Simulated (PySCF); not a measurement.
Computed spectra and the visible range. Vertical TDDFT excitations of isolated species (PySCF; the level stands beside each; core orbitals frozen in the response), one conformer each, no solvent. Relativistic effects are left out although some hold elements past zinc.

1. `CN(C)C#N`
2. `C=CC[Si@@H]1CC(C#N)=N1`
3. `C1C(=C[P@H](C=1)=S)C`
4. `Fc1ncsn1`
5. `[PH3]->[Ni]<-[PH3]`
6. `C=CO[SiH2]Br`
7. `NC(=S)CF`

Q: For which of them does the calculation put a singlet between 380 and 750 nm?

A: 3 and 5.

1. (PBE0/def2-SVPD on a GFN2-xTB geometry) 204 nm (f 0.000); 203 nm (f 0.028); 171 nm (f 0.002); 164 nm (f 0.001); 160 nm (f 0.068).
2. (PBE0/def2-SVPD on a GFN2-xTB geometry) 344 nm (f 0.000); 266 nm (f 0.015); 226 nm (f 0.003); 210 nm (f 0.020); 201 nm (f 0.017). No computed singlet lies in the visible range (380 to 750 nm); the lowest, at 344 nm, stands 0.34 eV above its violet end (3.26 eV); a Tamm–Dancoff triplet lies at 416 nm, without intensity as long as spin–orbit coupling is left out.
3. (PBE0/def2-SVPD on a GFN2-xTB geometry) 392 nm (f 0.000); 376 nm (f 0.014); 276 nm (f 0.034); 216 nm (f 0.000); 212 nm (f 0.001). S1 lies in the visible range (380 to 750 nm), at 392 nm, dark in the vertical dipole picture (f under 0.0005); light of that wavelength is violet, and its complementary colour is yellow-green; a Tamm–Dancoff triplet lies at 489 nm, without intensity as long as spin–orbit coupling is left out.
4. (PBE0/def2-SVPD on a GFN2-xTB geometry) 230 nm (f 0.001); 216 nm (f 0.088); 208 nm (f 0.001); 197 nm (f 0.001); 180 nm (f 0.038).
5. (CAM-B3LYP/def2-SVPD on a PBE0-D3(BJ)/def2-SVP geometry) 534 nm (f 0.001 summed over 2 states); 500 nm (f 0.001); 497 nm (f 0.000); 409 nm (f 0.002); 407 nm (f 0.007 summed over 2 states). 9 computed singlets (S1 to S9) lie in the visible range (380 to 750 nm), the largest f among them at 396 nm, f = 0.074; light of that wavelength is violet, and its complementary colour is yellow-green; a Tamm–Dancoff triplet lies at 574 nm, without intensity as long as spin–orbit coupling is left out.
6. (CAM-B3LYP/def2-SVPD on a PBE0-D3(BJ)/def2-SVP geometry) 189 nm (f 0.083); 184 nm (f 0.013); 176 nm (f 0.033); 175 nm (f 0.080); 171 nm (f 0.038).
7. (PBE0/def2-SVPD on a PBE0-D3(BJ)/def2-SVP geometry) 348 nm (f 0.000); 241 nm (f 0.136); 212 nm (f 0.129); 200 nm (f 0.003); 185 nm (f 0.083). No computed singlet lies in the visible range (380 to 750 nm); the lowest, at 348 nm, stands 0.30 eV above its violet end (3.26 eV); a Tamm–Dancoff triplet lies at 382 nm, without intensity as long as spin–orbit coupling is left out.

Wall time of the runs: TDDFT CAM-B3LYP/def2-SVPD (2 runs, 9 to 10 atoms), 21 to 42 s each; TDDFT PBE0/def2-SVPD (5 runs, 7 to 17 atoms), 14 to 78 s each. They ran on one thread of Intel Xeon Platinum 8488C (where recorded). This isn't a like-for-like benchmark. Some hosts were shared with other jobs, which can slow a run.
